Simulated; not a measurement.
Neutral curium inside a hard spherical wall (all orbitals vanish at R), configuration held at [Rn] 5f7 6d1 7s2 and not refilled when levels cross. Method: scalar-relativistic Kohn-Sham, PBE, spin-unpolarised, spherical densities, finite nucleus; Fermi nuclear charge, rms radius 5.8153 fm; computed with a radial shooting solver on a logarithmic mesh with Libxc functionals. Eigenvalues in eV, with the zero of energy where the potential of the charges vanishes at infinity; a dash marks a level that is unbound or too diffuse for the functional's potential to be trusted. A positive occupied level is held by the wall or, in an anion where self-interaction has pushed it up, behind a barrier. The pressure on the wall is -dE/dV.

R (bohr),E (hartree),kinetic (hartree),e(6p),e(5f),e(7s),e(6d),"e(7p, empty)","e(7d, empty)",pressure (GPa)
free,-31199.2370,37332.735,-25.969,-6.824,-4.516,-2.016,-1.117,-,0
10,-31199.2349,37332.754,-25.818,-6.672,-4.405,-1.881,-0.750,3.205,0.0476
7,-31199.1971,37332.993,-24.743,-5.579,-3.396,-0.865,1.340,8.929,1.89
6,-31199.1284,37333.342,-23.664,-4.459,-2.062,0.268,3.780,14.048,7.17
3.5,-31197.2538,37341.457,-13.431,7.022,20.884,14.363,38.822,67.371,549
2.5,-31188.6871,37375.307,12.908,33.155,92.088,52.583,129.51,180.35,7580
1.5,-31093.1084,37695.541,226.93,169.69,570.60,324.89,671.14,776.00,314000

Run times: 7 timed runs behind this took 0.19 to 0.25 s of wall time each (median 0.23 s), on one thread (processor not recorded).
